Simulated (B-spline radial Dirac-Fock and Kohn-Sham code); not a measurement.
## Radiative decay of the 3d5/2 hole in Hs⁵⁺

System: the Hs⁵⁺ ion, [Rn] 5f14 6d3 (predicted ground configuration).

Calculated with a radial finite-basis atomic code, using one-electron (LDA, Dirac) transition rates at Dirac-Fock energies.

```csv
line,multipole,energy (eV),width (meV),share (%)
Mζ1,E1,3777.9,11.2,2.38
Mα2,E1,4716.9,19.4,4.09
Mα1,E1,4745.1,380,80.2
M5-O3,E1,5184.1,2.93,0.619
M5-O6,E1,5536.8,2.86,0.605
M5-O7,E1,5541.2,56.3,11.9
M5-P3,E1,5543.6,0.554,0.117
```

The listed lines hold 100.0 % of the radiative rate. The radiative width is 0.473 eV in the length form and 0.474 eV in the velocity form; the two differ because the transition energies are not eigenvalue differences of the potential that gave the orbitals.
